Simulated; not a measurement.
Geometry optimisation, DFT PBE-D3(BJ), scalar-relativistic, plane waves, PAW.

The input (input.yaml):

```yaml
crystal:
  lattice:
    - [7.67918, 0.0, 0.0]
    - [0.0, 7.67918, 0.0]
    - [0.0, 0.0, 20.554362]
  atoms:
    - { symbol: H, position: [0.409392, 0.0, 0.0486515] }
    - { symbol: H, position: [0.090608, 0.0, 0.0486515] }
    - { symbol: H, position: [0.909392, 0.0, 0.0486515] }
    - { symbol: H, position: [0.590608, 0.0, 0.0486515] }
    - { symbol: H, position: [0.409392, 0.5, 0.0486515] }
    - { symbol: H, position: [0.090608, 0.5, 0.0486515] }
    - { symbol: H, position: [0.909392, 0.5, 0.0486515] }
    - { symbol: H, position: [0.590608, 0.5, 0.0486515] }
    - { symbol: Si, position: [0.25, 0.0, 0.0907593] }
    - { symbol: Si, position: [0.75, 0.0, 0.0907593] }
    - { symbol: Si, position: [0.25, 0.5, 0.0907593] }
    - { symbol: Si, position: [0.75, 0.5, 0.0907593] }
    - { symbol: Si, position: [0.25, 0.25, 0.1568037] }
    - { symbol: Si, position: [0.75, 0.25, 0.1568037] }
    - { symbol: Si, position: [0.25, 0.75, 0.1568037] }
    - { symbol: Si, position: [0.75, 0.75, 0.1568037] }
    - { symbol: Si, position: [0.0, 0.25, 0.2228481] }
    - { symbol: Si, position: [0.5, 0.25, 0.2228481] }
    - { symbol: Si, position: [0.0, 0.75, 0.2228481] }
    - { symbol: Si, position: [0.5, 0.75, 0.2228481] }
    - { symbol: Si, position: [0.0, 0.0, 0.2888925] }
    - { symbol: Si, position: [0.5, 0.0, 0.2888925] }
    - { symbol: Si, position: [0.0, 0.5, 0.2888925] }
    - { symbol: Si, position: [0.5, 0.5, 0.2888925] }
    - { symbol: Si, position: [0.25, 0.0969069, 0.3500717] }
    - { symbol: Si, position: [0.75, 0.0969069, 0.3500717] }
    - { symbol: Si, position: [0.25, 0.4030931, 0.3500717] }
    - { symbol: Si, position: [0.75, 0.4030931, 0.3500717] }
    - { symbol: H, position: [0.75, 0.0310198, 0.4161823] }
    - { symbol: H, position: [0.25, 0.4689802, 0.4161823] }
    - { symbol: H, position: [0.75, 0.4689802, 0.4161823] }
    - { symbol: Si, position: [0.5690699, 0.3308571, 0.5324593], spin: 1.0 }
    - { symbol: Cl, position: [0.6536138, 0.5640602, 0.4997334] }
    - { symbol: Cl, position: [0.3250467, 0.2875371, 0.4997334] }
    - { symbol: Cl, position: [0.7286388, 0.1412214, 0.4997334] }
    - { symbol: Cl, position: [0.5690699, 0.3308571, 0.6307353] }
magnetization:
  spin_polarized: true
basis:
  ecutwfc: 420.0
kpoints:
  mp_grid: { grid: [2, 2, 1] }
hamiltonian:
  xc: pbe
  dispersion: d3bj
  pseudopotentials: { kind: paw, paw: { folder: soft_1 } }
scf:
  occupations: { method: fermi_dirac, width: 0.02 }
  lower_state_search: "off"
relax:
  f_tol: 0.03
  max_steps: 60
  adjacent_minimum: "off"
  constraints: [{ sites: [0, 1, 2, 3, 4, 5, 6, 7, 8, 9, 10, 11] }]
```

Run as:

```bash
$ dft run input.yaml --threads 4 --pin off --max-ram 10240MiB --backend cpu --events-out ev --progress --plain --runs-dir out
```

Q: Where does it end, and by what steps?

A: The forces met the threshold. The force dipped under the threshold on the way, but the program's further checks kept it going. Limits of this set-up: coarse k mesh, slab without dipole correction, a typed lattice constant that wasn't relaxed here. After 16 steps the energy has fallen by 1.920 eV; Cl35 moved furthest, 1.88 Å.

```json
{"step": "0", "energy less start (eV)": "0.0000", "largest force component (eV/Å)": "2.069", "accepted": "yes"}
{"step": "1", "energy less start (eV)": "-1.2608", "largest force component (eV/Å)": "0.494", "accepted": "yes"}
{"step": "2", "energy less start (eV)": "-1.6026", "largest force component (eV/Å)": "0.310", "accepted": "yes"}
{"step": "3", "energy less start (eV)": "-1.7403", "largest force component (eV/Å)": "0.172", "accepted": "yes"}
{"step": "4", "energy less start (eV)": "-1.8124", "largest force component (eV/Å)": "0.091", "accepted": "yes"}
{"step": "5", "energy less start (eV)": "-1.8480", "largest force component (eV/Å)": "0.054", "accepted": "yes"}
{"step": "6", "energy less start (eV)": "-1.8636", "largest force component (eV/Å)": "0.097", "accepted": "yes"}
{"step": "7", "energy less start (eV)": "-1.8730", "largest force component (eV/Å)": "0.101", "accepted": "yes"}
{"step": "8", "energy less start (eV)": "-1.8815", "largest force component (eV/Å)": "0.178", "accepted": "yes"}
{"step": "9", "energy less start (eV)": "-1.8895", "largest force component (eV/Å)": "0.211", "accepted": "yes"}
{"step": "10", "energy less start (eV)": "-1.8979", "largest force component (eV/Å)": "0.220", "accepted": "yes"}
{"step": "11", "energy less start (eV)": "-1.9084", "largest force component (eV/Å)": "0.160", "accepted": "yes"}
{"step": "12", "energy less start (eV)": "-1.9154", "largest force component (eV/Å)": "0.154", "accepted": "yes"}
{"step": "13", "energy less start (eV)": "-1.9181", "largest force component (eV/Å)": "0.104", "accepted": "yes"}
{"step": "14", "energy less start (eV)": "-1.9196", "largest force component (eV/Å)": "0.022", "accepted": "yes"}
{"step": "15", "energy less start (eV)": "-1.9196", "largest force component (eV/Å)": "0.022", "accepted": "yes"}
{"step": "16", "energy less start (eV)": "-1.9200", "largest force component (eV/Å)": "0.015", "accepted": "yes"}
```

```xyz
36
Lattice="7.6792 0.0000 0.0000 0.0000 7.6792 0.0000 0.0000 0.0000 20.5544" Properties=species:S:1:pos:R:3
H 3.144 0.000 1.000
H 0.696 0.000 1.000
H 6.983 0.000 1.000
H 4.535 0.000 1.000
H 3.144 3.840 1.000
H 0.696 3.840 1.000
H 6.983 3.840 1.000
H 4.535 3.840 1.000
Si 1.920 0.000 1.865
Si 5.759 0.000 1.865
Si 1.920 3.840 1.865
Si 5.759 3.840 1.865
Si 1.922 1.917 3.153
Si 5.757 1.920 3.154
Si 1.921 5.760 3.266
Si 5.757 5.761 3.263
Si 0.004 1.920 4.451
Si 3.835 1.923 4.461
Si -0.003 5.756 4.658
Si 3.840 5.757 4.665
Si -0.006 0.085 5.913
Si 3.843 0.087 5.924
Si -0.005 3.746 5.910
Si 3.840 3.749 5.925
Si 1.914 0.741 7.068
Si 5.763 0.713 7.132
Si 1.912 3.142 7.123
Si 5.762 3.125 7.121
H 5.779 0.176 8.532
H 1.898 3.665 8.529
H 5.780 3.668 8.517
Si 4.540 2.777 11.457
Cl 4.126 4.675 10.844
Cl 3.467 1.450 10.342
Cl 6.528 2.397 11.238
Cl 4.025 2.580 13.418
```

Whether the end is a true minimum wasn't checked by a vibrational analysis.

Time of the run: 4.8 min on 4 threads of Arm Neoverse V1, with other jobs on the host, peak memory 2.8 GiB.
